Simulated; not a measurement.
Neutral seaborgium inside a hard spherical wall (all orbitals vanish at R), configuration held at [Rn] 5f14 6d4 7s2 and not refilled when levels cross. Method: scalar-relativistic Kohn-Sham, r2SCAN, spin-polarised, spherical densities, finite nucleus; open shells are filled with parallel spins first (spin-orbit coupling, left out, can overturn this in heavy ions); meta-GGA in the generalised Kohn-Sham scheme; Fermi nuclear charge, rms radius 5.97 fm (estimated from 0.836 A^(1/3) + 0.57 fm); computed with a radial shooting solver on a logarithmic mesh with Libxc functionals. Eigenvalues in eV for spin up, with the zero of energy where the potential of the charges vanishes at infinity; a dash marks a level that is unbound or too diffuse for the functional's potential to be trusted. A positive occupied level is held by the wall or, in an anion where self-interaction has pushed it up, behind a barrier. The pressure on the wall is -dE/dV.

R (bohr) = free: E (hartree) -40459.5381; kinetic (hartree) 51261.593; e(6p) -41.997; e(5f) -30.084; e(7s) -7.859; e(6d) -4.674; e(7p, empty) -1.125; e(7d, empty) -; pressure (GPa) 0
R (bohr) = 20: E (hartree) -40459.5381; kinetic (hartree) 51261.593; e(6p) -41.997; e(5f) -30.084; e(7s) -7.859; e(6d) -4.674; e(7p, empty) -1.124; e(7d, empty) -; pressure (GPa) < 0.0001
R (bohr) = 12: E (hartree) -40459.5381; kinetic (hartree) 51261.593; e(6p) -41.994; e(5f) -30.081; e(7s) -7.857; e(6d) -4.671; e(7p, empty) -1.090; e(7d, empty) 2.352; pressure (GPa) 0.000438
R (bohr) = 10: E (hartree) -40459.5378; kinetic (hartree) 51261.596; e(6p) -41.974; e(5f) -30.061; e(7s) -7.842; e(6d) -4.653; e(7p, empty) -0.994; e(7d, empty) 3.399; pressure (GPa) 0.00815
R (bohr) = 7: E (hartree) -40459.5255; kinetic (hartree) 51261.704; e(6p) -41.493; e(5f) -29.563; e(7s) -7.464; e(6d) -4.233; e(7p, empty) 0.060; e(7d, empty) 7.988; pressure (GPa) 0.768
R (bohr) = 3: E (hartree) -40456.5022; kinetic (hartree) 51275.319; e(6p) -24.298; e(5f) -9.961; e(7s) 23.319; e(6d) 16.357; e(7p, empty) 50.530; e(7d, empty) 89.847; pressure (GPa) 1350
R (bohr) = 2.5: E (hartree) -40451.8781; kinetic (hartree) 51294.761; e(6p) -10.906; e(5f) 4.707; e(7s) 58.184; e(6d) 35.482; e(7p, empty) 99.360; e(7d, empty) 153.13; pressure (GPa) 5730
R (bohr) = 2: E (hartree) -40436.5763; kinetic (hartree) 51355.329; e(6p) 23.630; e(5f) 37.044; e(7s) 150.33; e(6d) 84.283; e(7p, empty) 216.94; e(7d, empty) 294.40; pressure (GPa) 32200
R (bohr) = 1.5: E (hartree) -40371.2288; kinetic (hartree) 51590.965; e(6p) 145.58; e(5f) 123.70; e(7s) 440.70; e(6d) 245.54; e(7p, empty) 559.74; e(7d, empty) 678.10; pressure (GPa) 276000

Cost: 9 timed runs behind this took 0.39 to 0.49 s of wall time each (median 0.42 s), on one thread (processor not recorded).
